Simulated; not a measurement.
Reaction (hydrogenolysis of a Zn–F bond): `[F][Zn][CH2]Cl` + H₂ → `Cl[CH2][ZnH]` + H–F

Program: an electronic-structure code. Geometries: PBE0-D4/def2-TZVP. ΔE: electronic, gas phase. CCSD(T)/CBS adds triple-zeta CCSD(T) − MP2 to the extrapolated MP2 energy (def2 sets, frozen cores). This one scheme is used for every species. Functionals use def2-TZVPP. Scalar relativity is left out up to krypton. One conformer a species, not always the lowest.

`[F][Zn][CH2]Cl`:

Cartesian coordinates in Å:
```
F -1.690 2.210 1.057
Zn -0.661 0.907 0.512
C 0.462 -0.527 -0.114
Cl 0.062 -0.870 -1.826
H 0.307 -1.448 0.445
H 1.520 -0.272 -0.074
```

H₂:

```xyz
2

H     0.043   -0.083   -0.361
H    -0.043    0.083    0.361
```

`Cl[CH2][ZnH]`:

Cartesian coordinates in Å:
```
Cl -1.326 0.472 -1.371
C 0.035 0.662 -0.201
Zn 0.260 -1.097 0.623
H 0.893 1.009 -0.775
H -0.255 1.453 0.489
H 0.393 -2.499 1.236
```

H–F:

Z-matrix (Å, degrees):
```
F
H 1 0.920
```

```
             level  ΔE (kcal/mol)
       LDA (SPW92)           12.7
         revPBE-D4           14.8
         r2SCAN-D4           16.0
           PBE0-D4           12.9
        r2SCAN0-D4           14.1
              BLYP           16.7
   CCSD/def2-TZVPP           13.2
SCS-MP2/def2-QZVPP           16.2
```

What does CCSD(T)/CBS give? (An estimate is asked.)

The program gave: +15.3 kcal/mol. The listed levels differ from it by -2.6, -0.5, 0.7, -2.4, -1.2, 1.4, -2.1, 0.9 kcal/mol.

What do rigid-rotor, harmonic-oscillator terms from PBE0-D4/def2-TZVP frequencies (298.15 K, 1 bar) make of the CCSD(T)/CBS value? (Best estimate.)

Computed: ΔZPE = +2.1 kcal/mol, ΔH = +16.9 kcal/mol, ΔS = 19 J/(mol·K), ΔG = +15.5 kcal/mol.

Largest T1 diagnostic among the species: 0.015.

At CCSD(T), def2-SVP lies −0.7 kcal/mol from the extrapolated value and def2-TZVPP −1.8 kcal/mol. From PBE to PBE0 (25 % exact exchange), in def2-TZVPP and without D4, ΔE moves by −1.7 kcal/mol.

Wall-clock times of runs on species here (2 to 6 atoms): CCSD(T)/def2-SVP single point (2 runs), 0.1 to 0.15 s each on 2 threads; revPBE-D4/def2-TZVPP single point (4 runs), 0.1 to 1.8 s each on 2 to 4 threads; r2SCAN-D4/def2-TZVPP single point (4 runs), 0.2 to 4.6 s each on 2 to 4 threads; PBE0-D4/def2-TZVP vibrational analysis (4 runs), 0.15 to 62 s each on 2 to 4 threads. They ran on Arm Neoverse V1 or Arm Neoverse V2 (where recorded). Some hosts were shared, and the program was a development build.
